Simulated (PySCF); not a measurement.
PySCF input (TPSS/def2-TZVPD):

```python
from pyscf import gto, scf, dft

mol = gto.M(
    atom='''
    Al   -0.00000000   -0.00000000   -1.20443026
    Cl    0.00000000    0.00000000    0.92103490
    ''',
    basis='def2-tzvpd',
    charge=0,
    spin=2,
    symmetry='C2v',
    verbose=4,
)

mf = dft.UKS(mol, xc='tpss').density_fit(auxbasis='def2-universal-jkfit')
mf.grids.level = 3
mf.conv_tol = 1e-9
mf.max_cycle = 100
mf.max_memory = 1500
mf.kernel()
if not mf.converged:
    mf = mf.newton()
    mf.kernel(mf.make_rdm1())
mf.analyze()
```

Output:

```
PySCF version 2.14.0

[INPUT] verbose = 4
[INPUT] num. atoms = 2
[INPUT] num. electrons = 30
[INPUT] charge = 0
[INPUT] spin (= nelec alpha-beta = 2S) = 2
[INPUT] symmetry C2v subgroup None
[INPUT] Mole.unit = angstrom
[INPUT] Symbol           X                Y                Z      unit          X                Y                Z       unit  Magmom
[INPUT]  1 Al     0.000000000000   0.000000000000  -1.204430260000 AA    0.000000000000   0.000000000000  -2.276043327539 Bohr   0.0
[INPUT]  2 Cl     0.000000000000   0.000000000000   0.921034900000 AA    0.000000000000   0.000000000000   1.740503712166 Bohr   0.0

nuclear repulsion = 55.0223856002043
point group symmetry = Coov, use subgroup C2v
symmetry origin: [ 0.00000000e+00  0.00000000e+00 -5.03926974e-09]
symmetry axis x: [1. 0. 0.]
symmetry axis y: [0. 1. 0.]
symmetry axis z: [0. 0. 1.]
num. orbitals of irrep A1 = 39
num. orbitals of irrep A2 = 8
num. orbitals of irrep B1 = 21
num. orbitals of irrep B2 = 21
number of shells = 31
number of NR pGTOs = 141
number of NR cGTOs = 89
basis = def2-tzvpd
ecp = {}

******** <class 'pyscf.df.df_jk.DFSymAdaptedUKS'> ********
method = DFSymAdaptedUKS
initial guess = minao
damping factor = 0
level_shift factor = 0
DIIS = <class 'pyscf.scf.diis.CDIIS'>
diis_start_cycle = 1
diis_space = 8
diis_damp = 0
SCF conv_tol = 1e-09
SCF conv_tol_grad = None
SCF max_cycles = 100
direct_scf = False
number electrons alpha = 16  beta = 14
XC library pyscf.dft.libxc version 7.1.2
    S. Lehtola, C. Steigemann, M. J. T. Oliveira, and M. A. L. Marques,  SoftwareX 7, 1–5 (2018)
XC functionals = tpss
    J. Tao, J. P. Perdew, V. N. Staroverov, and G. E. Scuseria,  Phys. Rev. Lett. 91, 146401 (2003)
    J. P. Perdew, J. Tao, V. N. Staroverov, and G. E. Scuseria,  J. Chem. Phys. 120, 6898 (2004)
    J. Tao, J. P. Perdew, V. N. Staroverov, and G. E. Scuseria,  Phys. Rev. Lett. 91, 146401 (2003)
    J. P. Perdew, J. Tao, V. N. Staroverov, and G. E. Scuseria,  J. Chem. Phys. 120, 6898 (2004)
radial grids:
    Treutler-Ahlrichs [JCP 102, 346 (1995); DOI:10.1063/1.469408] (M4) radial grids

becke partition: Becke, JCP 88, 2547 (1988); DOI:10.1063/1.454033
pruning grids: <function nwchem_prune>
grids dens level: 3
symmetrized grids: C2v
atomic radii adjust function: <function treutler_atomic_radii_adjust>
small_rho_cutoff = 0
Freeze 0 electrons in irreps []
[...]
WARN: beta-A1 LUMO -0.214759845693639 < system HOMO -0.126722500707922

Extra cycle  E= -702.638274595574  delta_E= 2.27e-13  |g|= 1.42e-06  |ddm|= 2.52e-06
converged SCF energy = -702.638274595574  <S^2> = 2.0016893  2S+1 = 3.001126
**** SCF Summaries ****
Total Energy =                        -702.638274595573989
Nuclear Repulsion Energy =              55.022385600204338
One-electron Energy =                -1081.819087503790342
Two-electron Energy =                  324.158427308011994
Two-electron Coulomb Energy =          371.091221321405044
DFT Exchange-Correlation Energy =      -46.932794013393064
HOMO-LUMO gap [eV] =                    -2.395618178582239
Wave-function symmetry = B1
alpha occupancy for each irrep:     A1   A2   B1   B2
                                     9    0    4    3
beta  occupancy for each irrep:     A1   A2   B1   B2
                                     8    0    3    3
**** MO energy ****
alpha MO #1 (A1 #1), energy= -100.992425117719 occ= 1
alpha MO #2 (A1 #2), energy= -55.6817171630253 occ= 1
alpha MO #3 (A1 #3), energy= -9.24308707391404 occ= 1
alpha MO #4 (A1 #4), energy= -7.0202544433421 occ= 1
alpha MO #5 (B2 #1), energy= -7.01445395687993 occ= 1
alpha MO #6 (B1 #1), energy= -7.01343029640928 occ= 1
alpha MO #7 (A1 #5), energy= -4.04348863706249 occ= 1
alpha MO #8 (B2 #2), energy= -2.61600940704226 occ= 1
alpha MO #9 (A1 #6), energy= -2.61191627864826 occ= 1
alpha MO #10 (B1 #2), energy= -2.61003721008076 occ= 1
alpha MO #11 (A1 #7), energy= -0.763435390781638 occ= 1
alpha MO #12 (A1 #8), energy= -0.394035202841508 occ= 1
alpha MO #13 (B2 #3), energy= -0.309200038765828 occ= 1
alpha MO #14 (B1 #3), energy= -0.307255941193246 occ= 1
alpha MO #15 (A1 #9), energy= -0.271427911135465 occ= 1
alpha MO #16 (B1 #4), energy= -0.126722500707922 occ= 1
alpha MO #17 (B2 #4), energy= -0.111964631387862 occ= 0
alpha MO #18 (A1 #10), energy= -0.0297867908187577 occ= 0
alpha MO #19 (A1 #11), energy= 0.000578812202320478 occ= 0
alpha MO #20 (A2 #1), energy= 0.03852659841952 occ= 0
alpha MO #21 (A1 #12), energy= 0.0387230561963636 occ= 0
alpha MO #22 (A1 #13), energy= 0.0418497814049303 occ= 0
alpha MO #23 (B1 #5), energy= 0.0439298780772255 occ= 0
alpha MO #24 (B2 #5), energy= 0.0445988186635145 occ= 0
alpha MO #25 (B1 #6), energy= 0.0662651121835474 occ= 0
alpha MO #26 (B2 #6), energy= 0.0675380946369 occ= 0
alpha MO #27 (A1 #14), energy= 0.0907776234916611 occ= 0
alpha MO #28 (A1 #15), energy= 0.133776400247086 occ= 0
alpha MO #29 (B1 #7), energy= 0.163244889822396 occ= 0
alpha MO #30 (B2 #7), energy= 0.164748718814778 occ= 0
alpha MO #31 (A2 #2), energy= 0.173632582034081 occ= 0
alpha MO #32 (A1 #16), energy= 0.175786061407294 occ= 0
alpha MO #33 (A1 #17), energy= 0.19735717803088 occ= 0
alpha MO #34 (A2 #3), energy= 0.206535990762012 occ= 0
alpha MO #35 (A1 #18), energy= 0.209937499928042 occ= 0
alpha MO #36 (B1 #8), energy= 0.21901783030202 occ= 0
alpha MO #37 (B2 #8), energy= 0.221510725878451 occ= 0
alpha MO #38 (A1 #19), energy= 0.222646981674379 occ= 0
alpha MO #39 (B1 #9), energy= 0.307777609388488 occ= 0
alpha MO #40 (B2 #9), energy= 0.309497951637999 occ= 0
alpha MO #41 (A1 #20), energy= 0.328067308056099 occ= 0
alpha MO #42 (A1 #21), energy= 0.386964590621631 occ= 0
alpha MO #43 (B2 #10), energy= 0.500603049445971 occ= 0
alpha MO #44 (B1 #10), energy= 0.502813888727745 occ= 0
alpha MO #45 (A1 #22), energy= 0.522581449802558 occ= 0
alpha MO #46 (B2 #11), energy= 0.556975476479176 occ= 0
alpha MO #47 (B1 #11), energy= 0.55954042169501 occ= 0
alpha MO #48 (A2 #4), energy= 0.560989765211385 occ= 0
alpha MO #49 (A1 #23), energy= 0.561110841940025 occ= 0
alpha MO #50 (B1 #12), energy= 0.685348943634031 occ= 0
alpha MO #51 (B2 #12), energy= 0.687974946069611 occ= 0
alpha MO #52 (A1 #24), energy= 0.714577123417897 occ= 0
alpha MO #53 (A2 #5), energy= 0.726588066296225 occ= 0
alpha MO #54 (A1 #25), energy= 0.731309780929877 occ= 0
alpha MO #55 (A2 #6), energy= 0.748404671469853 occ= 0
alpha MO #56 (A1 #26), energy= 0.75111416947364 occ= 0
alpha MO #57 (B2 #13), energy= 0.764740016062426 occ= 0
alpha MO #58 (B1 #13), energy= 0.767535238188435 occ= 0
alpha MO #59 (A1 #27), energy= 0.806191005238286 occ= 0
alpha MO #60 (B2 #14), energy= 0.943629139306084 occ= 0
alpha MO #61 (B1 #14), energy= 0.951974053040386 occ= 0
alpha MO #62 (A1 #28), energy= 1.01895219999457 occ= 0
alpha MO #63 (A1 #29), energy= 1.07874796131692 occ= 0
alpha MO #64 (B2 #15), energy= 1.8084272338081 occ= 0
alpha MO #65 (B1 #15), energy= 1.82606610236864 occ= 0
alpha MO #66 (A2 #7), energy= 1.87398019563707 occ= 0
alpha MO #67 (A1 #30), energy= 1.87402907988032 occ= 0
alpha MO #68 (B2 #16), energy= 1.92483965321101 occ= 0
alpha MO #69 (B1 #16), energy= 1.92674302095451 occ= 0
alpha MO #70 (A1 #31), energy= 1.94275453297061 occ= 0
alpha MO #71 (B1 #17), energy= 2.05367278927419 occ= 0
alpha MO #72 (B2 #17), energy= 2.05367795956334 occ= 0
alpha MO #73 (A2 #8), energy= 2.09627243578223 occ= 0
alpha MO #74 (A1 #32), energy= 2.09651315129797 occ= 0
alpha MO #75 (A1 #33), energy= 2.13522195805349 occ= 0
alpha MO #76 (B2 #18), energy= 2.28901525246695 occ= 0
alpha MO #77 (B1 #18), energy= 2.29290561606304 occ= 0
alpha MO #78 (B2 #19), energy= 2.32754230022086 occ= 0
alpha MO #79 (B1 #19), energy= 2.33083592691683 occ= 0
alpha MO #80 (A1 #34), energy= 2.3904882352536 occ= 0
alpha MO #81 (A1 #35), energy= 2.71296756356814 occ= 0
alpha MO #82 (A1 #36), energy= 6.85531698147437 occ= 0
alpha MO #83 (B2 #20), energy= 9.04498728077622 occ= 0
alpha MO #84 (B1 #20), energy= 9.05521018396013 occ= 0
alpha MO #85 (A1 #37), energy= 9.29815893921647 occ= 0
alpha MO #86 (B2 #21), energy= 10.6659527930012 occ= 0
alpha MO #87 (B1 #21), energy= 10.6678536332917 occ= 0
alpha MO #88 (A1 #38), energy= 10.9641991318673 occ= 0
alpha MO #89 (A1 #39), energy= 24.7511302598071 occ= 0
beta  MO #1 (A1 #1), energy= -100.990891128539 occ= 1
beta  MO #2 (A1 #2), energy= -55.6766116066274 occ= 1
beta  MO #3 (A1 #3), energy= -9.24184646753089 occ= 1
beta  MO #4 (A1 #4), energy= -7.01696287326803 occ= 1
beta  MO #5 (B2 #1), energy= -7.01380242077318 occ= 1
beta  MO #6 (B1 #1), energy= -7.01177726936116 occ= 1
beta  MO #7 (A1 #5), energy= -4.03672285004036 occ= 1
beta  MO #8 (B2 #2), energy= -2.61064581132213 occ= 1
beta  MO #9 (A1 #6), energy= -2.60515599764094 occ= 1
beta  MO #10 (B1 #2), energy= -2.59908665280716 occ= 1
beta  MO #11 (A1 #7), energy= -0.754904962318594 occ= 1
beta  MO #12 (A1 #8), energy= -0.373417908206829 occ= 1
beta  MO #13 (B2 #3), energy= -0.306550257126752 occ= 1
[...]
```

This is an excited triplet: at this geometry the singlet lies 2.97 eV lower at CCSD(T)/CBS(aug-cc-pV(T+d)Z,aug-cc-pV(Q+d)Z).
